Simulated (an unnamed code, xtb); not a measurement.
One start, two levels: WF6 (intended: SMILES [F][W]([F])([F])([F])([F])[F]), every atom displaced at random, sigma 0.20 A.

```xyz
7

W     -0.2204    -0.1394     0.2159
F     -0.0148     0.0349    -1.9427
F     -0.0169     0.4573     1.7547
F     -1.1086    -1.4062     0.1667
F      1.6005    -0.8202     0.1559
F     -1.3672     0.6073    -0.0798
F      1.1273     1.2664    -0.2707
```
Charge 0, spin multiplicity 1.

With GFN2-xTB in xtb the first stationary point (minimum) lies 169.3 kcal/mol below the start; the intended bonds are there; point group Oh.

Question: What does B3LYP (VWN5)-D3(BJ)/def2-TZVP with def2 ECPs, restricted (unnamed code) give from the same start?

Answer: The same connectivity: the first stationary point (minimum) lies 307.8 kcal/mol below the start; the intended bonds are there; point group Oh.
Distances (Å): W1–F2 1.846, W1–F3 1.846, W1–F4 1.846, W1–F5 1.846, W1–F6 1.846, W1–F7 1.846; angles (°): F2–W1–F3 180.0, F2–W1–F4 90.0, F2–W1–F5 90.0, F2–W1–F6 90.0, F2–W1–F7 90.0, F3–W1–F4 90.0, F3–W1–F5 90.0, F3–W1–F6 90.0, F3–W1–F7 90.0, F4–W1–F5 90.0, F4–W1–F6 90.0, F4–W1–F7 180.0, F5–W1–F6 180.0, F5–W1–F7 90.0 (the first ones only). Spin–orbit coupling is left out, which matters for heavy atoms. Bonds are judged by distance (1.2 times the sum of covalent radii, 1.32 for bridging hydrogen, 1.5 where pieces are held stiffly; atoms across a flat four-ring of two O, N, S or halogen bridges, and doubly bridged s-block atoms, are not joined).
